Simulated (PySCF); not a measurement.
Isomers of C4H8F3NSi2.

All values: PBE0/pcSseg-1 (PySCF) at GFN2-xTB geometries, gas phase, one conformer each.

Question: Rank by the highest IAO charge on any atom, lowest value first.
A. `[CH:1]#[C:2][CH2:3][NH:4][SiH2:5][SiH2:6][C:7]([F:8])([F:9])[F:10]` with C2–C3–N4–Si5 153°, C3–N4–Si5–Si6 -171°, N4–Si5–Si6–C7 -170°
B. `[CH:1]#[C:2][SiH2:3][CH2:4][NH:5][SiH2:6][C:7]([F:8])([F:9])[F:10]` with C2–Si3–C4–N5 55°, Si3–C4–N5–Si6 144°, C4–N5–Si6–C7 -176°
C. `[CH:1]#[C:2][CH2:3][NH:4][SiH2:5][C:6]([F:7])([F:8])[SiH2:9][F:10]` with C2–C3–N4–Si5 -160°, C3–N4–Si5–C6 -174°, N4–Si5–C6–F7 -169°, Si5–C6–Si9–F10 42°
D. `[CH:1]#[C:2][CH2:3][SiH2:4][NH:5][SiH2:6][C:7]([F:8])([F:9])[F:10]` with C2–C3–Si4–N5 178°, C3–Si4–N5–Si6 180°, Si4–N5–Si6–C7 -11°

Answer: A (+0.621 e), B (+0.889 e), D (+0.922 e), C (+1.087 e).

Question: Rank by HOMO energy, lowest first.
A. `[CH:1]#[C:2][CH2:3][NH:4][SiH2:5][C:6]([F:7])([F:8])[SiH2:9][F:10]` with C2–C3–N4–Si5 -160°, C3–N4–Si5–C6 -174°, N4–Si5–C6–F7 -169°, Si5–C6–Si9–F10 42°
B. `[CH:1]#[C:2][SiH2:3][CH2:4][NH:5][SiH2:6][C:7]([F:8])([F:9])[F:10]` with C2–Si3–C4–N5 55°, Si3–C4–N5–Si6 144°, C4–N5–Si6–C7 -176°
C. `[CH:1]#[C:2][CH2:3][SiH2:4][NH:5][SiH2:6][C:7]([F:8])([F:9])[F:10]` with C2–C3–Si4–N5 178°, C3–Si4–N5–Si6 180°, Si4–N5–Si6–C7 -11°

Answer: C (-7.62 eV), A (-7.27 eV), B (-7.07 eV).

All values together:

```csv
SMILES,μ (D),HOMO (eV),LUMO (eV),lowest IAO charge (e),highest IAO charge (e),lowest Hirshfeld charge (e),highest Hirshfeld charge (e)
C#C[SiH2]CN[SiH2]C(F)(F)F,3.07,-7.07,-0.43,-0.679 (N),+0.889 (Si),-0.241 (N),+0.366 (Si)
C#CCN[SiH2]C(F)(F)[SiH2]F,2.05,-7.27,-0.27,-0.688 (N),+1.087 (Si),-0.242 (N),+0.423 (Si)
C#CCN[SiH2][SiH2]C(F)(F)F,3.39,-7.35,-1.01,-0.669 (N),+0.621 (Si),-0.241 (N),+0.289 (Si)
C#CC[SiH2]N[SiH2]C(F)(F)F,3.34,-7.62,-0.13,-0.948 (N),+0.922 (Si),-0.334 (N),+0.381 (Si)
```

Conformers: `[CH:1]#[C:2][SiH2:3][CH2:4][NH:5][SiH2:6][C:7]([F:8])([F:9])[F:10]` with C2–Si3–C4–N5 55°, Si3–C4–N5–Si6 144°, C4–N5–Si6–C7 -176°; `[CH:1]#[C:2][CH2:3][NH:4][SiH2:5][C:6]([F:7])([F:8])[SiH2:9][F:10]` with C2–C3–N4–Si5 -160°, C3–N4–Si5–C6 -174°, N4–Si5–C6–F7 -169°, Si5–C6–Si9–F10 42°; `[CH:1]#[C:2][CH2:3][NH:4][SiH2:5][SiH2:6][C:7]([F:8])([F:9])[F:10]` with C2–C3–N4–Si5 153°, C3–N4–Si5–Si6 -171°, N4–Si5–Si6–C7 -170°; `[CH:1]#[C:2][CH2:3][SiH2:4][NH:5][SiH2:6][C:7]([F:8])([F:9])[F:10]` with C2–C3–Si4–N5 178°, C3–Si4–N5–Si6 180°, Si4–N5–Si6–C7 -11°.

Cost: 4 timed runs behind this (PBE0/pcSseg-1 NMR shielding; inputs of 18 atoms) took 72 to 86 s of wall time each, on one thread of Arm Neoverse N1 or Arm Neoverse V1. The hosts were shared, so the times are rough.
